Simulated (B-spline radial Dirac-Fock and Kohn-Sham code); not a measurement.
**X-ray scattering factor of Sb¹⁸⁺**

System: the Sb¹⁸⁺ ion in the configuration 1s2 2s2 2p6 3s2 3p6 3d10 4s2 4p3.

Method: relativistic Hartree-Fock (Dirac-Fock) wave functions, averaged over the configuration. Computed with an atomic code on a B-spline grid. f₀ is the Fourier transform of the spherical electron density, S the Waller-Hartree incoherent function, and s = sin θ/λ. The electron scattering factor follows from the Mott-Bethe formula f_e = 0.023934 Å⁻¹·(Z − f₀)/s².

| s (Å⁻¹) | f₀ | S | f_e (Å) |
| --- | --- | --- | --- |
| 0 | 33.000 | 0.000 | – |
| 0.05 | 32.906 | 0.101 | 173.228 |
| 0.07 | 32.816 | 0.197 | 88.821 |
| 0.08 | 32.760 | 0.257 | 68.213 |
| 0.11 | 32.549 | 0.479 | 36.497 |
| 0.14 | 32.276 | 0.763 | 22.865 |
| 0.17 | 31.944 | 1.103 | 15.781 |
| 0.22 | 31.273 | 1.771 | 9.755 |
| 0.28 | 30.300 | 2.698 | 6.319 |
| 0.35 | 28.990 | 3.877 | 4.300 |
| 0.45 | 26.925 | 5.594 | 2.845 |
| 0.57 | 24.378 | 7.545 | 1.961 |
| 0.72 | 21.392 | 9.723 | 1.367 |
| 0.91 | 18.155 | 12.133 | 0.949 |
| 1.16 | 14.712 | 14.872 | 0.645 |
| 1.47 | 11.334 | 17.742 | 0.439 |
| 1.87 | 8.248 | 20.752 | 0.293 |
| 2.37 | 6.164 | 23.589 | 0.191 |
| 3.02 | 4.940 | 26.121 | 0.121 |
| 3.83 | 3.899 | 28.188 | 0.077 |
| 4.86 | 2.748 | 29.800 | 0.049 |
| 6.17 | 1.822 | 30.902 | 0.031 |
| 7.83 | 1.312 | 31.621 | 0.019 |

f₀ starts at the number of electrons, 33, and has fallen to half at s ≈ 1.03 Å⁻¹. The sum of ⟨r²⟩ over the electrons is 5.137 bohr². For an ion f_e diverges as s goes to zero, because of the net charge.
